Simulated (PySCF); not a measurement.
Choosing a molecule for a target property.

Each SMILES stands for a single optimised conformer of the isolated species, non-relativistic unless stated. Electronic properties by PySCF.

Dipoles, sizes and rotational constants follow the conformer. The torsions of the flexible species, by atom-mapped SMILES:
- `[CH3:1][CH:2][C:3](=[O:4])[SiH2:5][NH2:6]`: C1–C2–C3–O4 -24°, C2–C3–Si5–N6 165°, H–N6–Si5–C3 18°, H–N6–Si5–C3 165°
- `[CH2+:1][C:2]([C:3]#[C:4][C:5](=[O:6])[OH:7])[S:8][CH3:9]`: C1–C2–S8–C9 180°, H–O7–C5–C4 180°
- `[CH2:1]=[CH:2][CH2:3][O:4][SiH2:5][NH:6]`: C1–C2–C3–O4 -139°, C2–C3–O4–Si5 -169°, C3–O4–Si5–N6 33°, H–N6–Si5–O4 170°
- `[CH2:1][C:2](=[CH2:3])[SiH:4]1[CH2:5][SiH2:6][CH2:7]1`: C1–C2–Si4–C5 131°
- `[CH2:1]=[C:2]([CH3:3])/[C:4]([SiH2:5])=[CH:6]\[SiH3:7]`: C1–C2–C4–Si5 118°
- `[CH2:1]/[N:2]=[CH:3]/[SiH2:4][O:5][CH3:6]`: N2–C3–Si4–O5 -6°, C3–Si4–O5–C6 51°

Question: Wanted: isotropic g value between 2.0058 and 2.01 (unrestricted B3LYP/pcH-1, mean-field spin–orbit) and smallest rotational constant above 1 GHz (GFN2-xTB), at GFN2-xTB geometries. Which candidate meets both?
A. `[CH2]/N=C/[SiH2]OC` [radical]
B. `C=C(C)/C([SiH2])=C\[SiH3]` [radical]
C. `[SiH2](C([CH]C)=O)N` [radical]
D. `C=CCO[SiH2][NH]` [radical]
E. `[CH2+][C](C#CC(=O)O)SC` [radical]
F. `[SiH]1(C(=C)[CH2])C[SiH2]C1` [radical]

Answer: C. Computed values:
```
                              species  isotropic g value  smallest rotational constant
         [CH2]/N=C/[SiH2]OC [radical]            2.00232                     1.397 GHz
[SiH]1(C(=C)[CH2])C[SiH2]C1 [radical]            2.00261                     1.031 GHz
  C=C(C)/C([SiH2])=C\[SiH3] [radical]            2.00342                     0.920 GHz
            C=CCO[SiH2][NH] [radical]            2.00563                     1.119 GHz
        [SiH2](C([CH]C)=O)N [radical]            2.00600                     1.335 GHz
     [CH2+][C](C#CC(=O)O)SC [radical]            2.01130                     0.551 GHz
```

Run times: 6 timed runs behind this (inputs of 14 to 18 atoms) took 68 s to 2.3 min of wall time each (median 93 s), on one thread of Arm Neoverse N1 or Arm Neoverse V1. The hosts were shared with other jobs, which can slow a run.
